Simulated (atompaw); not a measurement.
**Building the PAW (atompaw) potential for ytterbium (PBE, scalar-relativistic).**

atompaw 4.2.0.5 was run on this input:

```
Yb 70
GGA-PBE scalarrelativistic loggrid 2001 logderivrange -6 5 276
6 6 5 4 0 0
6 0 1.5
6 1 0
5 2 0
0 0 0
c
c
c
c
v
v
c
c
c
v
v
c
c
v
v
3
3.00 2.90 2.50 2.65
n
n
y
0.75
n
y
4.25
n
custom rrkj gramschmidtortho sinc
4 0.5 troulliermartins
1.30
2.20
2.10
3.00
3.00
3.00
1.00
1.00
PWSCFOUT
UPFDX 0.0125d0 UPFXMIN -7.d0 UPFZMESH 70.d0
END
```

Command:

```bash
atompaw < Yb.input > Yb.log
```

Output (summary file):

```
[... start of the log left out ...]
         rc =    3.0029675806369642
        irc =         1519
   rc_shape =    2.9024352794252883
    rc_vloc =    2.5156622668241897
    rc_core =    2.6565219303756553
   Vloc: Norm-conserving Troullier-Martins with l= 4;e=   5.0000E-01
   Projector type: RRKJ pseudization + Gram-Schmidt ortho.
   Sinc^2 compensation charge shape zeroed at   2.9024E+00

 Number of basis functions     8
 No.   n  nodes  l      Energy         Cp coeff         Occ
  1    5    4    0   -0.4274984E+01  0.1000000E+01  0.2000000E+01
  2    6    5    0   -0.4781085E+00 -0.2046268E+00  0.1500000E+01
  3    5    3    1   -0.2253419E+01  0.1000000E+01  0.6000000E+01
  4    6    4    1   -0.2363217E+00  0.1750151E+01  0.0000000E+00
  5    5    2    2   -0.2493565E+00  0.1000000E+01  0.0000000E+00
  6  999    3    2    0.7500000E+00  0.6749408E+01  0.0000000E+00
  7    4    0    3   -0.4569367E+00  0.1000000E+01  0.1400000E+02
  8  999    1    3    0.4250000E+01  0.4068704E+00  0.0000000E+00

 Eigenvalues of overlap operator (in the basis of projectors):
    1       -2.01268344E+00
    2       -2.71896447E-01
    3        5.78120550E-01
    4        2.58352963E+00
    5        5.68432162E+00
    6        6.51923335E+00
    7        3.06978497E+02
    8        8.15355796E+04

The overlap operator has at least one negative eigenvalue!
It might be not positive definite...
Program is stopping.
This probably means that your projectors are too similar
or that your PAW basis is incomplete.
Advice: try to change your input parameters (f.i. : reference energies).
```

The run stopped because the overlap operator built from these waves and projectors is not positive definite.

The run took about 18 s on one core of a shared server CPU.
